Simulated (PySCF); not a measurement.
HF₂ (SMILES F.[F-]), charge -1, singlet, geometry from GFN2-xTB; DF-M062X/cc-pVQZ (PySCF).

PySCF was given this input:
```python
from pyscf import gto, scf, dft

mol = gto.Mole()
mol.atom = '''
    F    -0.000000   -0.000000   -1.140698
    H     0.000000    0.000000    0.000000
    F     0.000000    0.000000    1.140698
'''
mol.basis = 'cc-pvqz'
mol.charge = -1
mol.spin = 0
mol.verbose = 4
mol.build()

mf = dft.RKS(mol)
mf.xc = 'm062x'
mf = mf.density_fit(auxbasis='def2-universal-jkfit')
mf.kernel()
```

What the program printed (banner, timings and long lists left out):

```
PySCF version 2.14.0

[INPUT] verbose = 4
[INPUT] num. atoms = 3
[INPUT] num. electrons = 20
[INPUT] charge = -1
[INPUT] spin (= nelec alpha-beta = 2S) = 0
[INPUT] symmetry False subgroup None
[INPUT] Mole.unit = angstrom
[INPUT] Symbol           X                Y                Z      unit          X                Y                Z       unit  Magmom
[INPUT]  1 F      0.000000000000   0.000000000000  -1.140698000000 AA    0.000000000000   0.000000000000  -2.155606810839 Bohr   0.0
[INPUT]  2 H      0.000000000000   0.000000000000   0.000000000000 AA    0.000000000000   0.000000000000   0.000000000000 Bohr   0.0
[INPUT]  3 F      0.000000000000   0.000000000000   1.140698000000 AA    0.000000000000   0.000000000000   2.155606810839 Bohr   0.0

nuclear repulsion = 27.1385299516787
number of shells = 38
number of NR pGTOs = 168
number of NR cGTOs = 140
basis = cc-pvqz
ecp = {}

******** <class 'pyscf.df.df_jk.DFRKS'> ********
method = DFRKS
initial guess = minao
damping factor = 0
level_shift factor = 0
DIIS = <class 'pyscf.scf.diis.CDIIS'>
diis_start_cycle = 1
diis_space = 8
diis_damp = 0
SCF conv_tol = 1e-09
SCF conv_tol_grad = None
SCF max_cycles = 50
direct_scf = False
XC library pyscf.dft.libxc version 7.1.2
    S. Lehtola, C. Steigemann, M. J. T. Oliveira, and M. A. L. Marques,  SoftwareX 7, 1–5 (2018)
XC functionals = m062x
    Y. Zhao and D. G. Truhlar,  Theor. Chem. Acc. 120, 215 (2008)
    Y. Zhao and D. G. Truhlar,  Theor. Chem. Acc. 120, 215 (2008)
radial grids:
    Treutler-Ahlrichs [JCP 102, 346 (1995); DOI:10.1063/1.469408] (M4) radial grids

becke partition: Becke, JCP 88, 2547 (1988); DOI:10.1063/1.454033
pruning grids: <function nwchem_prune>
grids dens level: 3
symmetrized grids: False
atomic radii adjust function: <function treutler_atomic_radii_adjust>
small_rho_cutoff = 0
Set gradient conv threshold to 3.16228e-05
Initial guess from minao.
tot grids = 38336
******** <class 'pyscf.df.df.DF'> ********
auxbasis = def2-universal-jkfit
init E= -199.979928194195
  HOMO = -0.530518429870384  LUMO = 0.0874108816014569  gap/eV = 16.81471
cycle= 1 E= -200.283330548692  delta_E= -0.303  |g|= 0.772  |ddm|= 0.838
  HOMO = -0.0167033937257651  LUMO = 0.369319008075642  gap/eV = 10.50420
cycle= 2 E= -200.273184273514  delta_E= 0.0101  |g|= 0.92  |ddm|= 0.79
  HOMO = -0.148595993333421  LUMO = 0.35274417955025  gap/eV = 13.64216
cycle= 3 E= -200.37940145895  delta_E= -0.106  |g|= 0.0324  |ddm|= 0.369
  HOMO = -0.157437792325363  LUMO = 0.350944266003893  gap/eV = 13.83378
cycle= 4 E= -200.379520844408  delta_E= -0.000119  |g|= 0.00465  |ddm|= 0.0205
  HOMO = -0.15910157369672  LUMO = 0.35034448047584  gap/eV = 13.86273
cycle= 5 E= -200.379524097694  delta_E= -3.25e-06  |g|= 0.000647  |ddm|= 0.00291
  HOMO = -0.159030455594777  LUMO = 0.350377278373045  gap/eV = 13.86169
cycle= 6 E= -200.379524169984  delta_E= -7.23e-08  |g|= 6.92e-05  |ddm|= 0.000484
  HOMO = -0.159059188987966  LUMO = 0.350368610114622  gap/eV = 13.86224
cycle= 7 E= -200.379524172289  delta_E= -2.31e-09  |g|= 7.13e-06  |ddm|= 0.000104
  HOMO = -0.15905984600904  LUMO = 0.350368832616383  gap/eV = 13.86226
cycle= 8 E= -200.379524172312  delta_E= -2.21e-11  |g|= 8.31e-07  |ddm|= 2.19e-05
  HOMO = -0.159059977510833  LUMO = 0.350368853236596  gap/eV = 13.86226
Extra cycle  E= -200.379524172312  delta_E= -5.12e-13  |g|= 1.86e-07  |ddm|= 2.83e-06
converged SCF energy = -200.379524172312
```
